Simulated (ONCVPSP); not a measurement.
Building the ONCV potential for S (Z = 16) (Wu-Cohen, scalar-relativistic).

ONCVPSP 4.0.1 input, shortened (lines: element, Z, core and valence counts, functional; n l f; lmax; l rc ep ncon nbas qcut; lloc lpopt rc5 dvloc0; l nproj debl; icmod fcfact rcfact), Wu-Cohen, scalar-relativistic:

```
  S 16.00    3    2  -118130      upf
    1    0    2.00
    2    0    2.00
    2    1    6.00
    3    0    2.00
    3    1    3.50
    1
    0    1.10    0.00    4    8    7.40
    1    1.45    0.00    4    8    6.80
    4    5    0.70    6.00
    0    2    0.70
    1    2    1.80
    3    2.75    1.40
```

(1) Does the generator finish with these settings?

Answers

(1) No. ONCVPSP 4.0.1 stopped with "optimize: ERROR ps0norm > uunorm, code will stop": the continuity conditions at rc already need more norm inside rc than the all-electron wave has, so norm conservation cannot be met. It happened in the s channel.

The ONCVPSP run behind this lasted 0.31 s of wall time on one thread (processor not recorded).
